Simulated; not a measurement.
Coulomb parameter of the 4f shell of the ytterbium ion Yb3+ in the model configuration [Xe] 4f12 6s1, as a second difference U = [E(n + 0.25) + E(n - 0.25) - 2 E(n)] / (0.25)^2 with all orbitals relaxed. "Bare": the charge of the atom changes with n. "Screened": the 6s shell takes up the change at fixed total charge, which measures U(4f,4f) + U(6s,6s) - 2 U(4f,6s). All-electron calculation, Dirac Kohn-Sham, BLYP, spin-unpolarised, spherical densities, finite nucleus; open shells are shared between the two j in proportion to 2j + 1; Fermi nuclear charge, rms radius 5.3108 fm. Program: a radial shooting solver on a logarithmic mesh with Libxc functionals. Estimate both.

Answer. U(bare) = 21.341 eV, U(screened by 6s) = 9.218 eV.

Timing: 5 timed runs behind this took 0.21 to 0.22 s of wall time each (median 0.21 s), on one thread (processor not recorded).
